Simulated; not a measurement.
Fm+, configuration [Rn] 5f11 6d1 7p1 (not the ground configuration).

All-electron calculation, scalar-relativistic Kohn-Sham, PBE, spin-polarised, spherical densities, finite nucleus; open shells are filled with parallel spins first (spin-orbit coupling, left out, can overturn this in heavy ions); Fermi nuclear charge, rms radius 5.89 fm (estimated from 0.836 A^(1/3) + 0.57 fm). Program: a radial shooting solver on a logarithmic mesh with Libxc functionals.

Energy parts (eV):
part                       energy
total                  -944020.52
kinetic                1153389.44
electron-nucleus      -2428433.90
Hartree                 345988.01
exchange-correlation    -14964.07

Orbitals (lengths in bohr, moments of r in powers of bohr; r(90%) holds 90 % of the orbital's charge):
| orbital | occ. | eigenvalue (eV) | r(90%) | <1/r> |
|---|---|---|---|---|
| 1s up | 1 | -142573.1 | 0.0225 | 143.7 |
| 1s down | 1 | -142573.1 | 0.0225 | 143.7 |
| 2s up | 1 | -27562.01 | 0.0790 | 33.95 |
| 2s down | 1 | -27561.98 | 0.0790 | 33.95 |
| 2p up | 3 | -22160.00 | 0.0789 | 26.91 |
| 2p down | 3 | -22159.97 | 0.0789 | 26.91 |
| 3s up | 1 | -7149.682 | 0.192 | 12.40 |
| 3s down | 1 | -7149.239 | 0.191 | 12.40 |
| 3p up | 3 | -5678.129 | 0.204 | 10.45 |
| 3p down | 3 | -5677.655 | 0.204 | 10.45 |
| 3d up | 5 | -4561.026 | 0.193 | 9.593 |
| 3d down | 5 | -4560.645 | 0.193 | 9.593 |
| 4s up | 1 | -1916.038 | 0.399 | 5.436 |
| 4s down | 1 | -1915.749 | 0.399 | 5.435 |
| 4p up | 3 | -1436.942 | 0.439 | 4.667 |
| 4p down | 3 | -1436.704 | 0.439 | 4.666 |
| 4d up | 5 | -1011.336 | 0.464 | 4.208 |
| 4d down | 5 | -1011.066 | 0.464 | 4.208 |
| 4f up | 7 | -581.0017 | 0.467 | 3.869 |
| 4f down | 7 | -580.5733 | 0.467 | 3.870 |
| 5s up | 1 | -450.6412 | 0.798 | 2.515 |
| 5s down | 1 | -449.3114 | 0.798 | 2.518 |
| 5p up | 3 | -297.1178 | 0.913 | 2.136 |
| 5p down | 3 | -295.4432 | 0.912 | 2.139 |
| 5d up | 5 | -151.3999 | 1.08 | 1.796 |
| 5d down | 5 | -149.4806 | 1.08 | 1.798 |
| 6s up | 1 | -73.1540 | 1.76 | 1.072 |
| 6s down | 1 | -71.3464 | 1.77 | 1.069 |
| 6p up | 3 | -37.1701 | 2.27 | 0.8254 |
| 6p down | 3 | -35.6297 | 2.28 | 0.8216 |
| 5f up | 7 | -18.9115 | 1.70 | 1.246 |
| 5f down | 4 | -16.9615 | 1.72 | 1.242 |
| 6d up | 1 | -9.3330 | 4.15 | 0.4803 |
| 6d down | 0 | -8.0357 | 4.08 | 0.4811 |
| 7p up | 1 | -6.7917 | 6.51 | 0.2728 |

The highest occupied level is 7p up at -6.792 eV. The configuration is held as typed, so some empty levels lie below it. Summed over all electrons, <r^2> = 80.20 bohr^2, which gives a Langevin (diamagnetic) susceptibility term of -63.5 x 10^-6 cm^3/mol. Spin moment in Bohr magnetons: 5. The spin density at the nucleus is -27.49 e/bohr^3 (1s -0.25, 2s -2.73, 3s -15.96, 4s 15.68, 5s -51.38, 6s 27.16). The electron density at the nucleus is 1.368e+07 e/bohr^3 (large components only). The density falls to 0.001 e/bohr^3 at r = 4.88 bohr.

Run time: the run behind this took 0.45 s on one thread (processor not recorded).
